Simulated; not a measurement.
C$_{2}$H$_{4}$OSeSi (`O[SiH]1C=C1[SeH]`). Total charge 0; spin multiplicity 1. Geometry: relaxed with PBE0-D4/def2-TZVP. It is one conformer, not always the lowest.

```xyz
9

O     1.226    1.055   -1.410
Si   -0.126    0.728   -0.543
C    -0.113    0.642    1.232
C    -0.185   -0.588    0.676
Se   -0.206   -2.319    1.379
H     1.097    1.348   -2.314
H    -1.308    1.112   -1.348
H    -0.049    1.012    2.248
H    -0.338   -2.990    0.080
```

Problem. What is the dipole moment at r2SCAN/def2-TZVPP? (Best estimate.)

Solution. Computed: 1.90 D, with components (-0.53, 0.59, -1.73) D in this frame, pointing from negative to positive charge.

Problem. And with PBE, B3LYP, ωB97M-V? (Estimate.)

Solution. The calculation gave: PBE 1.77 D, B3LYP 1.92 D, ωB97M-V 1.97 D.

Problem. Give the Mulliken charges with r2SCAN, PBE, ωB97M-V in def2-TZVPP. (Estimate.)

Solution. The calculation gave: 
```csv
atom,r2SCAN,PBE,ωB97M-V
O1,-0.41,-0.35,-0.38
Si2,0.56,0.38,0.47
C3,-0.26,-0.22,-0.27
C4,-0.15,-0.09,-0.17
Se5,0.02,0.02,0.02
H6,0.20,0.19,0.18
H7,-0.10,-0.09,-0.05
H8,0.08,0.10,0.13
H9,0.05,0.05,0.06
```

B3LYP here is the variant with VWN-RPA as its local correlation; programs differ in this.

Wall-clock times of runs on this molecule (9 atoms): PBE0-D4/def2-TZVPP single point, 3.8 s; B97M-V/def2-TZVPP single point, 12 s; wB97M-V/def2-TZVPP single point, 14 s; PBE0-D4/def2-TZVP relaxation, 44 s; PBE0-D4/def2-TZVP vibrational analysis, 2.9 min. They ran on 4 threads of Arm Neoverse V1. The hosts were shared with other jobs. The program was a development build.
